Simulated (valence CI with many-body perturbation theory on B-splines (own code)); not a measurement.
## Energy levels of Og45+

Calculated by relativistic CI+MBPT: five valence electrons over a frozen Dirac-Fock core [Xe] 4f14, a basis of 7 s, 7 p, 8 d, 6 f, 4 g, 1 h functions for each j, with the one-electron correlation potential Σ1, the two-electron term Σ2, the three-electron term Σ3, Breit, model QED; selected CI, second order for the rest, scaled by the run's own slope (own B-spline code, finite nucleus).

No measured spectrum was set against this ion. As an estimate, large intervals hold to a few tenths of a per cent, small ones and those within an open d or f shell to about a per cent. Excitations out of the core, of the other parity, are not computed and may begin above about 148 eV (a cautious bound); beyond it only levels of the ground parity were kept, without lifetimes. The start configuration was taken from a lighter ion of the sequence.

Levels 1 to 37 of 37, with energies above the lowest level, (5d3/2^4 5d5/2) J=5/2. "Leading %" is the weight of the configuration and term that name the level; weights of strongly mixed levels are sums over their largest components and can fall short. In the jj column 3d3/2^4 stands for four electrons in 3d with j = 3/2. Lifetimes count E1, E2, E3, M1 and M2 decay at the calculated energies, and are blank where another channel may lead or the interval is too uncertain; long ones can be off by a factor of two.

| No. | Configuration | Term | J | E (cm⁻¹) | Leading % | Leading jj | Lifetime | g |
| --- | --- | --- | --- | --- | --- | --- | --- | --- |
| 1 | 5d⁵ | ²D | 5/2 | 0 | 28 | 5d3/2^4 5d5/2 (99 %) |  | 1.228 |
| 2 | 5d⁵ | ⁶S | 5/2 | 400900 | 29 | 5d3/2^3 5d5/2^2 (99 %) | 539 ns | 1.323 |
| 3 | 5d⁵ | ⁴G | 7/2 | 433150 | 28 | 5d3/2^3 5d5/2^2 (100 %) | 1.21 μs | 1.177 |
| 4 | 5d⁵ | ⁴D | 3/2 | 438030 | 37 | 5d3/2^3 5d5/2^2 (99 %) | 606 ns | 1.115 |
| 5 | 5d⁵ | ²H | 11/2 | 441560 | 47 | 5d3/2^3 5d5/2^2 (100 %) |  | 1.094 |
| 6 | 5d⁵ | ²G | 9/2 | 454760 | 38 | 5d3/2^3 5d5/2^2 (99 %) | 270 μs | 1.131 |
| 7 | 5d⁵ | ²D | 5/2 | 465150 | 41 | 5d3/2^3 5d5/2^2 (99 %) | 30.0 μs | 1.121 |
| 8 | 5d⁵ | ²F | 7/2 | 476400 | 40 | 5d3/2^3 5d5/2^2 (99 %) | 37.0 μs | 1.056 |
| 9 | 5d⁵ | ²S | 1/2 | 478210 | 37 | 5d3/2^3 5d5/2^2 (98 %) | 92.3 μs | 1.695 |
| 10 | 5d⁵ | ²D | 3/2 | 529650 | 67 | 5d3/2^3 5d5/2^2 (98 %) | 9.30 μs | 0.814 |
| 11 | 5d⁵ | ⁶S | 5/2 | 830080 | 40 | 5d3/2^2 5d5/2^3 (98 %) | 294 ns | 1.352 |
| 12 | 5d⁵ | ⁴D | 7/2 | 856990 | 52 | 5d3/2^2 5d5/2^3 (100 %) | 497 ns | 1.213 |
| 13 | 5d⁵ | ⁴G | 11/2 | 862330 | 51 | 5d3/2^2 5d5/2^3 (100 %) | 744 ns | 1.099 |
| 14 | 5d⁵ | ⁴G | 9/2 | 865810 | 66 | 5d3/2^2 5d5/2^3 (99 %) | 741 ns | 1.147 |
| 15 | 5d⁵ | ⁴D | 1/2 | 875860 | 79 | 5d3/2^2 5d5/2^3 (99 %) | 397 ns | 0.410 |
| 16 | 5d⁵ | ²I | 13/2 | 880480 | 100 | 5d3/2^2 5d5/2^3 (100 %) | 3.75 μs | 1.072 |
| 17 | 5d⁵ | ⁴P | 3/2 | 882790 | 54 | 5d3/2^2 5d5/2^3 (99 %) | 320 ns | 1.159 |
| 18 | 5d⁵ | ²F | 5/2 | 884650 | 42 | 5d3/2^2 5d5/2^3 (99 %) | 546 ns | 1.020 |
| 19 | 5d⁵ | ²H | 9/2 | 903280 | 52 | 5d3/2^2 5d5/2^3 (100 %) | 511 ns | 1.107 |
| 20 | 5d⁵ | ²G | 7/2 | 908440 | 61 | 5d3/2^2 5d5/2^3 (100 %) | 1.54 μs | 0.987 |
| 21 | 5d⁵ | ⁴F | 5/2 | 911560 | 66 | 5d3/2^2 5d5/2^3 (99 %) | 459 ns | 1.057 |
| 22 | 5d⁵ | ²D | 3/2 | 911650 | 81 | 5d3/2^2 5d5/2^3 (98 %) | 1.18 μs | 0.872 |
| 23 | 5d⁵ | ⁴P | 1/2 | 929460 | 51 | 5d3/2^2 5d5/2^3 (97 %) | 675 ns | 1.737 |
| 24 | 5d⁵ | ²G | 7/2 | 933150 | 49 | 5d3/2^2 5d5/2^3 (99 %) | 972 ns | 1.031 |
| 25 | 5d⁵ | ²G | 9/2 | 957010 | 81 | 5d3/2^2 5d5/2^3 (99 %) | 1.81 μs | 1.105 |
| 26 | 5d⁵ | ²P | 3/2 | 993600 | 74 | 5d3/2^2 5d5/2^3 (99 %) | 1.69 μs | 1.182 |
| 27 | 5d⁵ | ²D | 5/2 | 1008700 | 83 | 5d3/2^2 5d5/2^3 (99 %) | 1.14 μs | 1.180 |
| 28 | 5d⁵ | ⁴P | 5/2 | 1294100 | 32 | 5d3/2 5d5/2^4 (99 %) |  | 1.272 |
| 29 | 5d⁵ | ²F | 7/2 | 1322400 | 28 | 5d3/2 5d5/2^4 (100 %) |  | 1.184 |
| 30 | 5d⁵ | ⁴D | 3/2 | 1328100 | 33 | 5d3/2 5d5/2^4 (99 %) |  | 1.042 |
| 31 | 5d⁵ | ²H | 11/2 | 1330900 | 52 | 5d3/2 5d5/2^4 (100 %) |  | 1.080 |
| 32 | 5d⁵ | ²G | 9/2 | 1346000 | 46 | 5d3/2 5d5/2^4 (99 %) |  | 1.122 |
| 33 | 5d⁵ | ²D | 5/2 | 1357900 | 53 | 5d3/2 5d5/2^4 (99 %) |  | 1.113 |
| 34 | 5d⁵ | ²G | 7/2 | 1366800 | 46 | 5d3/2 5d5/2^4 (99 %) |  | 1.032 |
| 35 | 5d⁵ | ²S | 1/2 | 1379000 | 40 | 5d3/2 5d5/2^4 (98 %) |  | 1.475 |
| 36 | 5d⁵ | ²D | 3/2 | 1428100 | 73 | 5d3/2 5d5/2^4 (98 %) |  | 0.846 |
| 37 | 5d⁵ | ²D | 5/2 | 1781400 | 34 | 5d5/2^5 (99 %) |  | 1.173 |

The ionisation energy to 5d⁴ ³P0 of the next ion comes out as 1778.9 eV. All 37 levels together are meant to be complete up to 1195000 cm⁻¹.

Run time: the run behind this took 7.3 min of wall time on one thread of Intel Xeon at 2.3 GHz. The host was shared with other jobs.
